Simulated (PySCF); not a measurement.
Spin states and ions at one geometry of [La(MeCOO)]2+

PySCF 2.14.0, RKS BP86, La def2-SVP with ECP46, O def2-SVP, C def2-SVP, H def2-SVP; non-relativistic Hamiltonian with scalar-relativistic core potentials where named; density fitting; no spin-orbit coupling; singlets restricted, open shells unrestricted. The geometry is relaxed for charge +2, singlet, vacuum:

```xyz
8

La    0.0173    0.0000   -0.6369
O     1.0962    0.0000    1.3429
O    -1.1091    0.0000    1.3223
C    -0.0155    0.0000    2.0544
C    -0.0273    0.0000    3.5189
H    -1.0577    0.0000    3.9187
H     0.5481   -0.8822    3.8887
H     0.5481    0.8822    3.8887
```

Energies count from the relaxed state; an electron taken off or put on is at rest in vacuum. Charges and spins are Mulliken's.

Order these states by energy, lowest first.
A. charge +1, doublet, vacuum
B. charge +2, triplet, vacuum
C. charge +3, doublet, vacuum
D. charge +2, singlet, vacuum

A (-10.66 eV), D (0.00 eV), B (4.58 eV), C (20.56 eV).

How do charge and spin on the first atom follow?


```json
{"state": "charge +2, singlet, vacuum", "spin squared": "0.00", "charge on La1 (e)": "1.82", "spin on La1 (e)": "0.00", "dipole about the centre of mass (D)": "2.89"}
{"state": "charge +2, triplet, vacuum", "spin squared": "2.00", "charge on La1 (e)": "1.56", "spin on La1 (e)": "0.75", "dipole about the centre of mass (D)": "0.88"}
{"state": "charge +3, doublet, vacuum", "spin squared": "0.75", "charge on La1 (e)": "2.15", "spin on La1 (e)": "0.03", "dipole about the centre of mass (D)": "3.98"}
{"state": "charge +1, doublet, vacuum", "spin squared": "0.75", "charge on La1 (e)": "1.04", "spin on La1 (e)": "1.02", "dipole about the centre of mass (D)": "1.87"}
```

With an electron taken off (doublet) the charges change, summed by element, by La +0.33 e, O +0.27 e, C +0.11 e, H +0.29 e. The vertical ionisation energy is 20.56 eV, against −ε(HOMO) = 17.26 eV of the relaxed state. The level lies 3.3 eV too high, as is usual for semilocal functionals and global hybrids, which keep a self-interaction error.

With an electron put on (doublet) the charges change, summed by element, by La -0.78 e, O -0.08 e, C -0.01 e, H -0.13 e. The vertical electron affinity is 10.66 eV, against −ε(LUMO) = 13.31 eV of the relaxed state.

Open shells may have lower solutions than those found. Hard to converge, so the more doubtful: charge +2, triplet, vacuum; charge +3, doublet, vacuum.

Time and hardware: 5 timed runs behind this (inputs of 8 atoms) took 4.7 to 38 s of wall time each (median 25 s), on 2 threads of Arm Neoverse V2. The hosts were shared with other jobs.
